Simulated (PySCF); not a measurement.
[Ag(CN)4]2- holds Ag(II), d9, at total charge -2. The structure is a PBE0-D3(BJ)/def2-SVP, IEF-PCM water geometry optimised for multiplicity 2; coordination square planar, point group D4h, metal–donor distances 2.17 Å.

The d shell alone is too small an active space for [Ag(CN)4]2- (an active orbital has only 0.57 squared overlap with the free ion's shell): its levels, fitted parameters, g values and moments show what this model gives and aren't sound predictions.

Method (PySCF 2.14, density fitting): CASSCF(9,5) with orbitals averaged over all microstates of the shell, strongly contracted NEVPT2 on the averaged canonical orbitals; basis x2c-TZVPall on the metal, x2c-SVPall elsewhere; spin-free X2C; IEF-PCM water; spin-orbit coupling by state interaction with the mean-field operator over all roots.

CASSCF energies above the lowest CASSCF root:

```
state  CASSCF / cm⁻¹
 2B1g              0
 2A1g          27772
 2B2g          28171
  2Eg          30027
```

**Question.** How does dynamic correlation (SC-NEVPT2) move these states?

**Answer.** 
```
state  NEVPT2 / cm⁻¹  shift / cm⁻¹
 2B1g              0             0
 2A1g          36143         +8371
 2B2g          37128         +8957
  2Eg          39039         +9012
```

These are spin-free levels; spin-orbit coupling mixes and splits them, by more than some of the gaps here.

NEVPT2 lifts 2B2g from 28171 to 37128 cm⁻¹; on the d shell alone such lifts tend to overshoot.

Timing: the PySCF run behind this (9 atoms in its input) took 15 s (wall time) on one thread of Arm Neoverse V2, with a peak memory of 0.73 GiB. The host was shared, so the time is rough.
